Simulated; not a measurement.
# Molecular dynamics of BrGeH₅

The input (input.yaml):

```yaml
crystal:
  periodic: [false, false, false]
  atoms:
    - { symbol: Ge, position_ang: [-0.085064, 1.0e-06, -0.129803] }
    - { symbol: H, position_ang: [-0.027809, -1.0e-06, 1.71861] }
    - { symbol: H, position_ang: [1.441695, 1.0e-06, 0.031791] }
    - { symbol: H, position_ang: [-0.584279, 1.332326, -0.626443] }
    - { symbol: H, position_ang: [-0.584281, -1.332326, -0.62644] }
    - { symbol: Br, position_ang: [-2.838861, -1.0e-06, 1.124788] }
    - { symbol: H, position_ang: [-0.8428, -1.0e-06, 1.702499] }
basis:
  gaussian: { orbitals: def2-mTZVP }
hamiltonian:
  xc: hf
md:
  timestep: 0.5
  n_steps: 200
  ensemble: nve
  temperature: 300.0
  initial_velocities: maxwell_boltzmann
  seed: 2934
```

Command:

```bash
$ dft run input.yaml --threads 1 --pin off --max-ram 2048MiB --backend cpu --events-out ev --progress --plain --runs-dir out
```

It starts at the highest image of a converged band. Of that band: Neighbouring images differ by up to 1.5 eV, so the band resolves the path poorly. A vibrational analysis at the climbing image gives one clearly imaginary mode, 731i cm⁻¹: a first-order saddle point.

Output, in part (one step line in 4, the closing report, with atoms numbered from 0):

```
md step     0: t =     0.00 fs  T =   300.0 K  F+E_penalty+E_count = -126548.69783203 eV  E_kin = 0.193890 eV  conserved = -126548.50394203 eV  (31 SCF iters)
md step     4: t =     2.00 fs  T =   258.3 K  F+E_penalty+E_count = -126548.67070409 eV  E_kin = 0.166956 eV  conserved = -126548.50374856 eV  (24 SCF iters)
md step     8: t =     4.00 fs  T =   190.6 K  F+E_penalty+E_count = -126548.62678499 eV  E_kin = 0.123204 eV  conserved = -126548.50358089 eV  (24 SCF iters)
md step    12: t =     6.00 fs  T =   156.9 K  F+E_penalty+E_count = -126548.60506125 eV  E_kin = 0.101424 eV  conserved = -126548.50363743 eV  (24 SCF iters)
md step    16: t =     8.00 fs  T =   142.9 K  F+E_penalty+E_count = -126548.59605498 eV  E_kin = 0.092362 eV  conserved = -126548.50369340 eV  (25 SCF iters)
md step    20: t =    10.00 fs  T =   134.5 K  F+E_penalty+E_count = -126548.59046157 eV  E_kin = 0.086916 eV  conserved = -126548.50354589 eV  (24 SCF iters)
md step    24: t =    12.00 fs  T =   175.6 K  F+E_penalty+E_count = -126548.61707103 eV  E_kin = 0.113504 eV  conserved = -126548.50356666 eV  (24 SCF iters)
md step    28: t =    14.00 fs  T =   255.2 K  F+E_penalty+E_count = -126548.66870373 eV  E_kin = 0.164912 eV  conserved = -126548.50379183 eV  (25 SCF iters)
md step    32: t =    16.00 fs  T =   309.6 K  F+E_penalty+E_count = -126548.70378377 eV  E_kin = 0.200114 eV  conserved = -126548.50366992 eV  (23 SCF iters)
md step    36: t =    18.00 fs  T =   370.4 K  F+E_penalty+E_count = -126548.74296375 eV  E_kin = 0.239369 eV  conserved = -126548.50359520 eV  (23 SCF iters)
md step    40: t =    20.00 fs  T =   473.5 K  F+E_penalty+E_count = -126548.80959513 eV  E_kin = 0.306026 eV  conserved = -126548.50356925 eV  (23 SCF iters)
md step    44: t =    22.00 fs  T =   621.6 K  F+E_penalty+E_count = -126548.90544723 eV  E_kin = 0.401759 eV  conserved = -126548.50368844 eV  (23 SCF iters)
md step    48: t =    24.00 fs  T =   795.4 K  F+E_penalty+E_count = -126549.01751898 eV  E_kin = 0.514077 eV  conserved = -126548.50344246 eV  (25 SCF iters)
md step    52: t =    26.00 fs  T =  1055.3 K  F+E_penalty+E_count = -126549.18555348 eV  E_kin = 0.682034 eV  conserved = -126548.50351968 eV  (31 SCF iters)
md step    56: t =    28.00 fs  T =  1393.7 K  F+E_penalty+E_count = -126549.40441807 eV  E_kin = 0.900737 eV  conserved = -126548.50368087 eV  (25 SCF iters)
md step    60: t =    30.00 fs  T =  1751.0 K  F+E_penalty+E_count = -126549.63549046 eV  E_kin = 1.131666 eV  conserved = -126548.50382458 eV  (25 SCF iters)
md step    64: t =    32.00 fs  T =  2099.2 K  F+E_penalty+E_count = -126549.86050428 eV  E_kin = 1.356715 eV  conserved = -126548.50378931 eV  (24 SCF iters)
md step    68: t =    34.00 fs  T =  2445.3 K  F+E_penalty+E_count = -126550.08432479 eV  E_kin = 1.580381 eV  conserved = -126548.50394402 eV  (24 SCF iters)
md step    72: t =    36.00 fs  T =  2734.0 K  F+E_penalty+E_count = -126550.27111080 eV  E_kin = 1.767001 eV  conserved = -126548.50410989 eV  (25 SCF iters)
md step    76: t =    38.00 fs  T =  2913.0 K  F+E_penalty+E_count = -126550.38658673 eV  E_kin = 1.882654 eV  conserved = -126548.50393228 eV  (25 SCF iters)
md step    80: t =    40.00 fs  T =  3017.6 K  F+E_penalty+E_count = -126550.45418131 eV  E_kin = 1.950300 eV  conserved = -126548.50388161 eV  (24 SCF iters)
md step    84: t =    42.00 fs  T =  3078.8 K  F+E_penalty+E_count = -126550.49357586 eV  E_kin = 1.989813 eV  conserved = -126548.50376284 eV  (24 SCF iters)
md step    88: t =    44.00 fs  T =  3125.1 K  F+E_penalty+E_count = -126550.52350750 eV  E_kin = 2.019749 eV  conserved = -126548.50375897 eV  (25 SCF iters)
md step    92: t =    46.00 fs  T =  3189.6 K  F+E_penalty+E_count = -126550.56498349 eV  E_kin = 2.061413 eV  conserved = -126548.50357031 eV  (25 SCF iters)
md step    96: t =    48.00 fs  T =  3319.5 K  F+E_penalty+E_count = -126550.64912542 eV  E_kin = 2.145368 eV  conserved = -126548.50375761 eV  (25 SCF iters)
md step   100: t =    50.00 fs  T =  3465.4 K  F+E_penalty+E_count = -126550.74356122 eV  E_kin = 2.239687 eV  conserved = -126548.50387406 eV  (23 SCF iters)
md step   104: t =    52.00 fs  T =  3580.1 K  F+E_penalty+E_count = -126550.81761505 eV  E_kin = 2.313808 eV  conserved = -126548.50380694 eV  (24 SCF iters)
md step   108: t =    54.00 fs  T =  3684.0 K  F+E_penalty+E_count = -126550.88468555 eV  E_kin = 2.380950 eV  conserved = -126548.50373516 eV  (24 SCF iters)
md step   112: t =    56.00 fs  T =  3800.7 K  F+E_penalty+E_count = -126550.96023004 eV  E_kin = 2.456424 eV  conserved = -126548.50380633 eV  (24 SCF iters)
md step   116: t =    58.00 fs  T =  3899.2 K  F+E_penalty+E_count = -126551.02396938 eV  E_kin = 2.520068 eV  conserved = -126548.50390174 eV  (24 SCF iters)
md step   120: t =    60.00 fs  T =  3970.8 K  F+E_penalty+E_count = -126551.06992580 eV  E_kin = 2.566310 eV  conserved = -126548.50361578 eV  (24 SCF iters)
md step   124: t =    62.00 fs  T =  4091.6 K  F+E_penalty+E_count = -126551.14812367 eV  E_kin = 2.644409 eV  conserved = -126548.50371427 eV  (29 SCF iters)
md step   128: t =    64.00 fs  T =  4254.2 K  F+E_penalty+E_count = -126551.25326690 eV  E_kin = 2.749480 eV  conserved = -126548.50378718 eV  (24 SCF iters)
md step   132: t =    66.00 fs  T =  4411.0 K  F+E_penalty+E_count = -126551.35481494 eV  E_kin = 2.850811 eV  conserved = -126548.50400407 eV  (23 SCF iters)
md step   136: t =    68.00 fs  T =  4497.1 K  F+E_penalty+E_count = -126551.41055527 eV  E_kin = 2.906481 eV  conserved = -126548.50407439 eV  (23 SCF iters)
md step   140: t =    70.00 fs  T =  4472.4 K  F+E_penalty+E_count = -126551.39478297 eV  E_kin = 2.890526 eV  conserved = -126548.50425716 eV  (22 SCF iters)
md step   144: t =    72.00 fs  T =  4285.0 K  F+E_penalty+E_count = -126551.27372412 eV  E_kin = 2.769389 eV  conserved = -126548.50433490 eV  (22 SCF iters)
md step   148: t =    74.00 fs  T =  3927.4 K  F+E_penalty+E_count = -126551.04240459 eV  E_kin = 2.538277 eV  conserved = -126548.50412769 eV  (22 SCF iters)
md step   152: t =    76.00 fs  T =  3473.2 K  F+E_penalty+E_count = -126550.74872065 eV  E_kin = 2.244725 eV  conserved = -126548.50399525 eV  (22 SCF iters)
md step   156: t =    78.00 fs  T =  2994.6 K  F+E_penalty+E_count = -126550.43915696 eV  E_kin = 1.935410 eV  conserved = -126548.50374660 eV  (21 SCF iters)
md step   160: t =    80.00 fs  T =  2567.2 K  F+E_penalty+E_count = -126550.16281894 eV  E_kin = 1.659182 eV  conserved = -126548.50363651 eV  (21 SCF iters)
md step   164: t =    82.00 fs  T =  2263.7 K  F+E_penalty+E_count = -126549.96630629 eV  E_kin = 1.463058 eV  conserved = -126548.50324844 eV  (21 SCF iters)
md step   168: t =    84.00 fs  T =  2199.2 K  F+E_penalty+E_count = -126549.92461634 eV  E_kin = 1.421323 eV  conserved = -126548.50329371 eV  (21 SCF iters)
md step   172: t =    86.00 fs  T =  2371.5 K  F+E_penalty+E_count = -126550.03626973 eV  E_kin = 1.532704 eV  conserved = -126548.50356546 eV  (21 SCF iters)
md step   176: t =    88.00 fs  T =  2673.1 K  F+E_penalty+E_count = -126550.23144529 eV  E_kin = 1.727597 eV  conserved = -126548.50384850 eV  (22 SCF iters)
md step   180: t =    90.00 fs  T =  3005.9 K  F+E_penalty+E_count = -126550.44662325 eV  E_kin = 1.942731 eV  conserved = -126548.50389208 eV  (21 SCF iters)
md step   184: t =    92.00 fs  T =  3342.9 K  F+E_penalty+E_count = -126550.66448382 eV  E_kin = 2.160528 eV  conserved = -126548.50395606 eV  (21 SCF iters)
md step   188: t =    94.00 fs  T =  3650.3 K  F+E_penalty+E_count = -126550.86331149 eV  E_kin = 2.359157 eV  conserved = -126548.50415424 eV  (22 SCF iters)
md step   192: t =    96.00 fs  T =  3872.7 K  F+E_penalty+E_count = -126551.00693415 eV  E_kin = 2.502895 eV  conserved = -126548.50403875 eV  (22 SCF iters)
md step   196: t =    98.00 fs  T =  4025.9 K  F+E_penalty+E_count = -126551.10594528 eV  E_kin = 2.601961 eV  conserved = -126548.50398470 eV  (22 SCF iters)
md step   200: t =   100.00 fs  T =  4133.2 K  F+E_penalty+E_count = -126551.17524306 eV  E_kin = 2.671291 eV  conserved = -126548.50395212 eV  (29 SCF iters)
Total energy: -126551.17524306 eV, -4650.6699107151 hartree
Atom 0 at    -0.543533     0.051936    -0.117635 Å, force     2.408325     1.203480     0.481214 eV/Å
Atom 1 at     2.209951    -3.201125     8.407243 Å, force    -0.217948     0.033455    -0.321542 eV/Å
Atom 2 at    -0.086494     1.485653     0.141543 Å, force     0.152094     0.244478    -0.022807 eV/Å
Atom 3 at    -0.490668    -0.030775    -1.615770 Å, force    -0.332020    -0.740368    -0.453702 eV/Å
Atom 4 at     0.414564    -0.783413     0.755967 Å, force    -0.192037    -0.340934    -0.599709 eV/Å
Atom 5 at    -2.488460     0.025866     0.930913 Å, force    -2.036339    -0.366668     0.595006 eV/Å
Atom 6 at     2.613252    -3.262916     9.002745 Å, force     0.217925    -0.033443     0.321541 eV/Å
Dipole moment:     0.254736    -0.107805    -0.232448 e Å
```

The run went to its last step. The conserved energy stayed within 0.11 meV per atom of its start (net change -0.0014 meV per atom), so the integration is sound. The kinetic energy rose, since the run started high on the potential surface and went downhill. It ends in pieces (BrGeH3 + H2), so much of that is their flight and rotation, not heat. A run of 0.1 ps of so small a system gives no equilibrium averages. The orbitals stay closed-shell, which can raise the energy where a bond breaks towards radicals; this wasn't checked here.

Between its relaxed ends the band would form Ge1–Br6, H2–H7 and break Ge1–H2, Br6–H7. These pairs go: Ge1–Br6 3.03 → 2.21 Å, H2–H7 0.82 → 0.72 Å, Ge1–H2 1.85 → 9.53 Å, Br6–H7 2.08 → 10.10 Å. In the last frame they stand as after the step (other bonds may differ from the relaxed reactants and products). It ends as BrGeH3 + H2. Pairs count as bonded within 1.25 times the sum of covalent radii (0.12 Å more for H–H).

Last frame:

```xyz
7
Properties=species:S:1:pos:R:3
Ge -0.543 0.052 -0.118
H 2.210 -3.201 8.407
H -0.086 1.486 0.141
H -0.491 -0.031 -1.616
H 0.415 -0.783 0.756
Br -2.489 0.026 0.931
H 2.613 -3.263 9.003
```

Time of the run: 2.6 min on 1 thread of AMD EPYC 9R45 96-Core Processor (Zen 5) (shared host), peak memory 0.2 GiB.
